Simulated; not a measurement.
The gradient vanishes at this geometry of [Ge(O)H3]−.

```xyz
5

Ge     0.0000    -0.0712    -0.0427
H      1.2454     0.1680     0.9394
H      0.0000     1.2779    -0.9103
H     -1.2454     0.1680     0.9394
O      0.0000    -1.5427    -0.9257
```
Charge -1, spin multiplicity 1.

Question: Is this stationary point a minimum or a saddle point for PBE-D3(BJ)/def2-TZVPD, restricted as run? Give the evidence from the Hessian.

Answer: Minimum. Modes (cm⁻¹): 577, 577, 803, 832, 832, 854, 1766, 1766, 1835. The finite-difference Hessian keeps the D3 coordination weights fixed.
